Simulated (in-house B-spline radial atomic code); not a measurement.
# Binding energies in Bh²⁺

NIST's tabulated ground configuration is [Rn] 5f14 6d4 7s1; each binding energy is the energy of the ion with one electron taken from that subshell, relaxed, less that of the parent. All numbers are computed (Dirac-Kohn-Sham LDA VWN5, spherical fractional occupations; Fermi nucleus of rms radius 5.97332 fm) with an all-electron radial atomic-structure program (B-spline basis), not measured. Energies include first-order Breit, QED and recoil terms.

| subshell | X-ray name | binding energy (eV) | -ε (eV) | relaxation (eV) |
| --- | --- | --- | --- | --- |
| 1s | K | 169025 | 169146.2 | -1012.9 |
| 2s | L1 | 33638.6 | 33629.8 | -199.2 |
| 2p1/2 | L2 | 32776.3 | 32699.4 | -270.3 |
| 2p3/2 | L3 | 24407.7 | 24318.0 | -183.0 |
| 3s | M1 | 8916.4 | 8899.4 | -59.1 |
| 3p1/2 | M2 | 8472.9 | 8450.3 | -65.5 |
| 3p3/2 | M3 | 6476.8 | 6445.5 | -51.4 |
| 3d3/2 | M4 | 5785.6 | 5737.3 | -63.1 |
| 3d5/2 | M5 | 5423.9 | 5375.1 | -59.0 |
| 4s | N1 | 2494.8 | 2481.0 | -25.0 |
| 4p1/2 | N2 | 2279.5 | 2265.0 | -25.5 |
| 4p3/2 | N3 | 1721.6 | 1704.3 | -21.7 |
| 4d3/2 | N4 | 1384.8 | 1365.2 | -22.3 |
| 4d5/2 | N5 | 1290.2 | 1270.3 | -21.4 |
| 4f5/2 | N6 | 846.8 | 823.6 | -23.3 |
| 4f7/2 | N7 | 819.5 | 796.2 | -22.9 |
| 5s | O1 | 632.2 | 622.5 | -12.7 |
| 5p1/2 | O2 | 538.4 | 528.7 | -12.5 |
| 5p3/2 | O3 | 383.9 | 373.7 | -11.2 |
| 5d3/2 | O4 | 246.8 | 236.5 | -10.7 |
| 5d5/2 | O5 | 224.3 | 214.0 | -10.4 |
| 6s | P1 | 123.1 | 115.8 | -7.9 |
| 6p1/2 | P2 | 91.77 | 84.72 | -7.51 |
| 5f5/2 | - | 66.21 | 56.86 | -9.16 |
| 6p3/2 | P3 | 63.26 | 56.72 | -6.64 |
| 5f7/2 | - | 62.05 | 52.75 | -9.02 |
| 6d | - | 27.22 | 21.94 | -5.26 |
| 7s | - | 27.19 | 23.12 | -4.15 |

Relaxation = -ε minus the binding energy without Breit, QED and recoil terms. With a density functional, K lines can miss by some tenths of a per cent, more in light atoms.

Emission lines follow as differences of binding energies, with λ = 12398.42 eV·Å / E:

```
 line          holes  energy (eV)  wavelength (Å)
 K-L3     1s → 2p3/2     144617.1        0.085733
 K-L2     1s → 2p1/2     136248.5        0.090999
 K-M3     1s → 3p3/2     162548.0        0.076275
L3-M5  2p3/2 → 3d5/2      18983.8         0.65311
L2-M4  2p1/2 → 3d3/2      26990.7         0.45936
L1-M3     2s → 3p3/2      27161.8         0.45647
L3-M1     2p3/2 → 3s      15491.3         0.80035
L2-N4  2p1/2 → 4d3/2      31391.5         0.39496
M5-N7  3d5/2 → 4f7/2       4604.4          2.6927
M4-N6  3d3/2 → 4f5/2       4938.8          2.5104
```

Question: What screening constant σ does Moseley's law, E = (3/4)·13.6057 eV·(Z - σ)², need for K-L3?

Answer: σ = -12.05.

Moseley's non-relativistic formula needs a falling, then negative, screening constant for heavy elements, because relativity binds the 1s electron more strongly than the formula allows.

Question: What does it cost to remove both a 3d5/2 and a 5p3/2 electron?

Answer: 5834.9 eV, which is 27.14 eV more than the two single binding energies together.

Question: What does it cost to remove both a 4f7/2 and a 5p3/2 electron?

Answer: 1229.8 eV, which is 26.33 eV more than the two single binding energies together.

Question: What does it cost to remove both a 3d5/2 and a 3d3/2 electron?

Answer: 11333 eV, which is 123.5 eV more than the two single binding energies together.

Time and hardware: 42 timed runs behind this took 1.5 to 2.1 s of wall time each (median 1.7 s), on one thread (processor not recorded).
